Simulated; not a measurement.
Reaction (cleavage of the Ga–Al bond): `[CH3][Al]([Cl])[GaH2]` + `F[SiH2]N[SiH3]` → `F[SiH2][N]([SiH3])[GaH2]` + `[CH3][AlH][Cl]`

Isolated molecules relaxed with PBE0-D4/def2-TZVP; ΔE leaves out vibrations. CCSD(T)/CBS is the MP2 limit (def2-TZVPP, def2-QZVPP) plus CCSD(T) − MP2 in def2-TZVPP, frozen cores. This one scheme is used for every species. Functionals use def2-TZVPP. For Ga outer-core shells are correlated without core-valence functions, which leaves a few kJ/mol of doubt a bond. Scalar relativity is left out up to krypton. One conformer a species, not always the lowest.

CCSD(T)/CBS gives -10.0 kcal/mol.

(1) Another level gave -12.6 kcal/mol. Which?
A. ωB97M-V/def2-TZVPP
B. CCSD(T)/def2-TZVPP
C. MP2/def2-TZVPP
D. PBE0-D4/def2-TZVPP

Largest T1 diagnostic among the species: 0.013.

## Answers

(1) C. MP2/def2-TZVPP -12.6, ωB97M-V -9.2, PBE0-D4 -6.5, CCSD(T)/def2-TZVPP -10.5 kcal/mol.

The D4 term adds −2.3 kcal/mol with B3LYP and −1.2 kcal/mol with PBE0; it sums over pairs of atoms, weighted by their polarisabilities, and B3LYP, whose exchange is more repulsive, gets the larger term. From PBE to PBE0 (25 % exact exchange), in def2-TZVPP and without D4, ΔE moves by −0.8 kcal/mol. In def2-TZVPP, CCSD(T) changes the Hartree–Fock value by −2.1 kcal/mol (the triples alone add −0.6 kcal/mol) and MP2 changes it by −4.2 kcal/mol.

B3LYP here is the variant with VWN-RPA as its local correlation; programs differ in this.

CCSD(T)/CBS has its own doubt, a few kJ/mol and more with outer-core shells, so smaller differences from it don't rank the levels.

Wall-clock times of runs on species here (7 to 12 atoms): PBE0-D4/def2-TZVPP single point (4 runs), 2.3 to 13 s each on 2 threads, plus one NVIDIA H100 GPU for one of the runs; PBE0-D4/def2-TZVP vibrational analysis (3 runs), 46 to 58 s each on 2 threads, plus one NVIDIA H100 GPU for 2 of the runs. The processor was AMD EPYC 7R13 (where recorded). Some hosts and some GPUs were shared, and the program was a development build.
